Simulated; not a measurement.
Two structures of CH₆FSSi (charge -1), singlet, reached by relaxing down either side of one saddle point (PBE0-D4/def2-TZVPD). Energies are electronic, without zero-point energy. Basis: def2-TZVPPD and def2-QZVPPD; cores frozen in the correlated methods. Extrapolation: Hartree–Fock as exp(−7.88 √X), correlation as X^−2.97. First:

```csv
atom,x (Å),y (Å),z (Å)
F1,-0.5631,-2.0627,-1.0427
C2,-0.6828,-0.8802,-0.2736
Si3,0.7901,0.3238,-0.4530
S4,-0.6860,1.7215,1.2842
H5,-0.8007,-1.1809,0.7704
H6,-1.6085,-0.3833,-0.5733
H7,0.6067,1.5821,-1.2357
H8,1.8204,0.3566,0.6256
H9,1.5784,-0.4851,-1.5020
H10,-0.4547,1.0082,2.4002
```

Second:

F1  (-0.031, -1.213, -1.789)
C2  (-0.905, -0.314, 0.421)
Si3  (0.655, -0.041, -0.708)
S4  (-0.984, 0.646, 1.942)
H5  (-0.938, -1.380, 0.660)
H6  (-1.781, -0.097, -0.195)
H7  (0.650, 0.994, -1.811)
H8  (1.238, 1.032, 0.326)
H9  (1.892, -0.896, -0.551)
H10  (0.204, 1.270, 1.705)
(Å)

Q: Which bonds change from the first to the second?

A: [CH₅FSi ([F][CH2][SiH3]) + HS]⁻ → [CH₆FSSi ([F][SiH3][CH2][SH])]⁻; bonds formed: F1–Si3, C2–S4; bonds broken: F1–C2.

Q: Give the saddle point's structure and its height above each. (Judge from chemistry; the value comes from the calculation.)

A: By the calculation: 18.79 kcal/mol above the first and 45.81 kcal/mol above the second (CCSD(T) at an estimated basis limit (MP2 extrapolated from triple and quadruple zeta, plus CCSD(T) − MP2 in triple zeta)).
F1  (-0.571, -1.424, -1.580)
C2  (-0.757, -0.532, -0.048)
Si3  (0.864, 0.169, -0.593)
S4  (-1.115, 0.673, 2.126)
H5  (-0.812, -1.410, 0.572)
H6  (-1.692, -0.070, -0.316)
H7  (0.723, 0.884, -1.893)
H8  (1.479, 1.178, 0.328)
H9  (1.892, -0.903, -0.716)
H10  (-0.012, 1.436, 2.121)
(Å)

T1 diagnostic: at most 0.019.

Labels in which every atom is bracketed show which atoms are joined, not bond orders.

For scale, one of the runs: CCSD(T)/def2-TZVPPD, 278 basis functions, launched by `dft run in.yaml --threads 8 --pin off --events-out ev --progress --plain --max-ram 19148MiB`. The run took 25 s on 8 CPU threads of an Intel Xeon 6975P-C (shared host), with 8 GiB of host memory at its peak.
